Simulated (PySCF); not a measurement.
Correlation energy of Cf⁵⁷⁺ (californium, charge +57)

Starting occupation: [Kr] 4d5, 4d3/2 with m_j = -3/2, -1/2, +1/2, +3/2, 4d5/2 with m_j = +5/2. Computed with PySCF 2.14 in an even-tempered Gaussian basis (16 s from 9.6 bohr⁻², ratio 2.8; 14 p from 12 bohr⁻², ratio 2.8; 9 d from 12 bohr⁻², ratio 2.8; 3 f from 48 bohr⁻², ratio 3), with X2C-1e with screened-nucleus spin-orbit coupling, Gaussian nucleus. Frozen: [Ar] 3d10; 13 electrons correlated; the 90 highest virtual spinors left out.

MP2 pair energies summed by pair of shells (mhartree):

```tsv
pair	energy	share (%)
4d3/2-4p3/2	-74.41	23.4
4p3/2-4p3/2	-74.40	23.4
4d3/2-4d3/2	-39.67	12.5
4d5/2-4p3/2	-21.08	6.6
4d3/2-4s1/2	-17.82	5.6
4p1/2-4p3/2	-16.75	5.3
4d3/2-4d5/2	-16.28	5.1
4p3/2-4s1/2	-15.65	4.9
4d3/2-4p1/2	-14.69	4.6
4p1/2-4s1/2	-8.21	2.6
4s1/2-4s1/2	-5.82	1.8
4p1/2-4p1/2	-5.37	1.7
4d5/2-4s1/2	-4.47	1.4
4d5/2-4p1/2	-3.93	1.2
```

Total MP2 correlation energy: -318.55 mhartree.

At this charge the one-electron X2C treatment keeps the bare 1/r₁₂, with no two-electron picture change or Breit term. The effect here is smaller than on the frozen 1s shell.

Run time: the PySCF run behind this took 1.6 s (wall time) on one thread of Arm Neoverse N1. The host was shared with other jobs. Work shared with other runs, such as the integrals, isn't counted.
